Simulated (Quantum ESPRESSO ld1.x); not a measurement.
All-electron atom: Pa24+ in [Kr] 4d10 4f14 5s2 5p5. Calculated with ld1.x of Quantum ESPRESSO 7.5: scalar-relativistic Kohn-Sham, LDA (Slater exchange, VWN5 correlation), spin-polarised, spherical densities, point nucleus; open shells are filled with parallel spins first.

Unscreened Slater integrals over Kohn-Sham orbitals (hartree). They are taken over the spin-up orbitals.

integral,value
"F0(5p,5p)",1.2761
"F2(5p,5p)",0.68991
"F0(5p,5s)",1.3284
"G1(5p,5s)",0.88833
"F0(5p,4f)",1.5567
"F2(5p,4f)",0.51264
"G2(5p,4f)",0.16066
"G4(5p,4f)",0.14934
"F0(5p,4d)",1.5529
"F2(5p,4d)",0.52177
"G1(5p,4d)",0.14736
"G3(5p,4d)",0.15023
"F0(5s,5s)",1.3915
"F0(5s,4f)",1.6680
"G3(5s,4f)",0.19820
"F0(5s,4d)",1.6635
"G2(5s,4d)",0.19667
"F0(4f,4f)",2.5652
"F2(4f,4f)",1.3281
"F4(4f,4f)",0.85879
"F6(4f,4f)",0.62571
"F0(4f,4d)",2.5107
"F2(4f,4d)",1.2509
"F4(4f,4d)",0.81139
"G1(4f,4d)",1.3664
"G3(4f,4d)",0.91085
"G5(4f,4d)",0.65963
"F0(4d,4d)",2.4934
"F2(4d,4d)",1.2716
"F4(4d,4d)",0.85886

Derived for the open shells (J is the average intra-shell exchange parameter used in DFT+U). 5p: J = F2/5 = 0.1380 hartree.

Cost: the run behind this needed 0.83 s on one thread (processor not recorded).
